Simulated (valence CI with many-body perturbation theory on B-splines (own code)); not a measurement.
# Energy levels of Rf LVI

Calculated by valence CI with perturbative core correlation (CI+MBPT): three valence electrons over a frozen Dirac-Fock core [Kr] 4d10, radial functions for each j: 8 s, 8 p, 9 d, 9 f, 6 g, 3 h, 2 i, with the one-electron correlation potential Σ1, the two-electron term Σ2, the three-electron term Σ3, Breit, model QED; selected CI, second order for the rest (own B-spline code, finite nucleus).

No measured spectrum was set against this ion. As an estimate, large intervals hold to a few tenths of a per cent, small ones and those within an open d or f shell to about a per cent. Core correlation moves these levels by up to 9400 cm⁻¹, and in measured spectra 5 to 20 % of such shifts remained as error; rates that hang on mixing are uncertain with them. Only levels of the ground parity were solved; by the run's estimate the other parity begins above the list, which can be wrong where configurations are misplaced. The start configuration was taken from a lighter ion of the sequence.

Levels 1 to 41 of 41, with energies above the lowest level, (4f5/2^3) J=9/2. "Leading %" is the weight of the configuration and term that name the level; weights of strongly mixed levels are sums over their largest components and can fall short. In the jj column 3d3/2^4 stands for four electrons in 3d with j = 3/2. Lifetimes count E1, E2, E3, M1 and M2 decay at the calculated energies, and are blank where another channel may lead or the interval is too uncertain; long ones can be off by a factor of two.

```csv
No.,Configuration,Term,J,E (cm⁻¹),Leading %,g,Second component,Lifetime,Leading jj
1,4f3,4I°,9/2,0,57,0.816,34 % 4f3 2H°,,4f5/2^3 (98 %)
2,4f3,2D°,3/2,72101,44,0.806,32 % 4f3 4F°,,4f5/2^3 (98 %)
3,4f3,4G°,5/2,119210,40,0.808,38 % 4f3 2F°,21.2 ms,4f5/2^3 (98 %)
4,4f3,4I°,11/2,221760,86,0.975,13 % 4f3 2H°,3.19 μs,4f5/2^2 4f7/2 (99 %)
5,4f3,2G°,9/2,258580,35,0.988,31 % 4f3 4I°,5.30 μs,4f5/2^2 4f7/2 (98 %)
6,4f3,2K°,13/2,285190,58,0.994,30 % 4f3 4I°,302 μs,4f5/2^2 4f7/2 (96 %)
7,4f3,4F°,5/2,286700,64,0.996,22 % 4f3 2D°,5.80 μs,4f5/2^2 4f7/2 (99 %)
8,4f3,4S°,3/2,289430,35,1.249,32 % 4f3 4F°,6.19 μs,4f5/2^2 4f7/2 (99 %)
9,4f3,2G°,7/2,290150,54,0.983,22 % 4f3 4G°,19.9 μs,4f5/2^2 4f7/2 (99 %)
10,4f3,2L°,15/2,318420,50,1.010,40 % 4f3 2K°,3.69 ms,4f5/2^2 4f7/2 (97 %)
11,4f3,4G°,7/2,323840,57,1.062,20 % 4f3 4F°,4.76 μs,4f5/2^2 4f7/2 (98 %)
12,4f3,4D°,5/2,344110,38,1.079,31 % 4f3 2D°,4.99 μs,4f5/2^2 4f7/2 (98 %)
13,4f3,4D°,1/2,344240,65,0.222,35 % 4f3 2P°,6.88 μs,4f5/2^2 4f7/2 (100 %)
14,4f3,4D°,3/2,345230,42,1.036,37 % 4f3 2D°,13.9 μs,4f5/2^2 4f7/2 (98 %)
15,4f3,2I°,11/2,347260,44,1.031,42 % 4f3 2H°,94.6 μs,4f5/2^2 4f7/2 (98 %)
16,4f3,2H°,9/2,374910,38,1.056,29 % 4f3 2G°,138 μs,4f5/2^2 4f7/2 (92 %)
17,4f3,4I°,13/2,472280,70,1.051,27 % 4f3 2K°,2.01 μs,4f5/2 4f7/2^2 (97 %)
18,4f3,4D°,7/2,483750,40,1.206,35 % 4f3 2F°,17.0 μs,4f5/2^2 4f7/2 (83 %)
19,4f3,2H°,9/2,510090,41,1.068,34 % 4f3 4F°,2.41 μs,4f5/2 4f7/2^2 (99 %)
20,4f3,4I°,15/2,519480,48,1.072,40 % 4f3 2L°,,4f5/2 4f7/2^2 (92 %)
21,4f3,2H°,11/2,521260,65,1.093,18 % 4f3 4G°,4.22 μs,4f5/2 4f7/2^2 (97 %)
22,4f3,4F°,7/2,523690,47,1.069,40 % 4f3 2G°,2.76 μs,4f5/2 4f7/2^2 (96 %)
23,4f3,4S°,3/2,533580,41,1.287,29 % 4f3 2D°,2.61 μs,4f5/2 4f7/2^2 (99 %)
24,4f3,2D°,5/2,555470,67,1.166,22 % 4f3 4F°,4.13 μs,4f5/2 4f7/2^2 (99 %)
25,4f3,4G°,9/2,557220,49,1.103,31 % 4f3 2H°,2.81 μs,4f5/2 4f7/2^2 (96 %)
26,4f3,2P°,1/2,573950,65,0.422,35 % 4f3 4D°,4.22 μs,4f5/2 4f7/2^2 (100 %)
27,4f3,2I°,11/2,574910,38,1.079,33 % 4f3 4G°,,4f5/2 4f7/2^2 (98 %)
28,4f3,2I°,13/2,580140,85,1.047,15 % 4f3 2K°,7.32 μs,4f5/2 4f7/2^2 (99 %)
29,4f3,2L°,17/2,588570,100,1.050,,8.01 μs,4f5/2 4f7/2^2 (100 %)
30,4f3,2D°,3/2,594940,46,0.998,41 % 4f3 4D°,2.30 μs,4f5/2 4f7/2^2 (98 %)
31,4f3,2F°,5/2,607760,48,0.970,30 % 4f3 4D°,1.89 μs,4f5/2 4f7/2^2 (99 %)
32,4f3,4D°,7/2,627640,36,1.177,33 % 4f3 2F°,3.70 μs,4f5/2 4f7/2^2 (86 %)
33,4f3,2G°,9/2,651500,73,1.063,21 % 4f3 2H°,,4f5/2 4f7/2^2 (94 %)
34,4f3,2F°,7/2,676580,47,1.045,42 % 4f3 2G°,5.61 μs,4f5/2 4f7/2^2 (94 %)
35,4f3,2K°,15/2,740150,48,1.099,41 % 4f3 4I°,1.99 μs,4f7/2^3 (96 %)
36,4f3,2F°,5/2,757200,57,0.990,33 % 4f3 2D°,,4f5/2 4f7/2^2 (81 %)
37,4f3,2G°,9/2,773360,50,1.117,26 % 4f3 4F°,1.93 μs,4f7/2^3 (97 %)
38,4f3,2H°,11/2,798470,51,1.120,34 % 4f3 4G°,1.91 μs,4f7/2^3 (97 %)
39,4f3,2D°,3/2,802550,44,1.105,38 % 4f3 2P°,1.85 μs,4f7/2^3 (99 %)
40,4f3,2F°,5/2,889180,56,1.015,31 % 4f3 2D°,1.91 μs,4f7/2^3 (81 %)
41,4f3,2F°,7/2,923190,62,1.111,21 % 4f3 2G°,1.39 μs,4f7/2^3 (93 %)
```

The ionisation energy to 4f2 3H_4 of the next ion comes out as 3237.6 eV. All 41 levels together are meant to be complete up to 960110 cm⁻¹.

Run time: the run behind this took 2.2 min on one thread of Intel Xeon Platinum 8259CL (Skylake/Cascade Lake). The host was shared, so the time is rough.
